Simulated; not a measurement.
Values are calculated unless marked as measured or tabulated.
The rutherfordium ion Rf9+, 95 electrons, occupied as [Hg] 5f10 6p5 (not the ground configuration). Level of theory: scalar-relativistic Kohn-Sham, AM05, spin-polarised, spherical densities, point nucleus; open shells are filled with parallel spins first (spin-orbit coupling, left out, can overturn this in heavy ions) (a radial shooting solver on a logarithmic mesh with Libxc functionals).

Normalised radial functions P(r) = r R(r), r in bohr:

r,5d down,6s down,5f up
0.002327,0.0005,0.1643,0.0000
0.003079,0.0010,0.1741,0.0000
0.004107,0.0022,0.1751,0.0000
0.005477,0.0045,0.1612,0.0000
0.007306,0.0094,0.1256,0.0001
0.009666,0.0188,0.0651,0.0003
0.01289,0.0376,-0.0245,0.0009
0.0172,0.0730,-0.1308,0.0024
0.02293,0.1353,-0.2238,0.0063
0.03035,0.2322,-0.2533,0.0156
0.04047,0.3709,-0.1679,0.0378
0.05398,0.5215,0.0444,0.0854
0.072,0.6018,0.2842,0.1766
0.09526,0.4866,0.3422,0.3204
0.1271,0.0772,0.0673,0.5089
0.1695,-0.5060,-0.3676,0.6572
0.226,-0.8358,-0.4397,0.6149
0.2991,-0.4900,0.0844,0.2694
0.3989,0.4632,0.6566,-0.3509
0.532,1.2947,0.4054,-0.9561
0.7096,1.3683,-0.5444,-1.2113
0.9388,0.8673,-1.1669,-1.0465
1.252,0.3367,-1.0033,-0.6505
1.67,0.0759,-0.4665,-0.2816
2.228,0.0086,-0.1142,-0.0768
2.947,0.0004,-0.0138,-0.0121
3.931,0.0000,-0.0006,-0.0008

5d down: eigenvalue -314.04 eV, 2 radial nodes at r = 0.132, 0.351 bohr, <r> = 0.677 bohr, 90 % of the charge inside 0.977 bohr. 6s down: eigenvalue -209.90 eV, 5 radial nodes at r = 0.0120, 0.0513, 0.133, 0.289, 0.607 bohr, <r> = 1.07 bohr, 90 % of the charge inside 1.50 bohr. 5f up: eigenvalue -159.82 eV, 1 radial node at r = 0.342 bohr, <r> = 0.839 bohr, 90 % of the charge inside 1.27 bohr.

Time and hardware: the calculation behind this took 0.47 s (wall time) on one thread (processor not recorded).
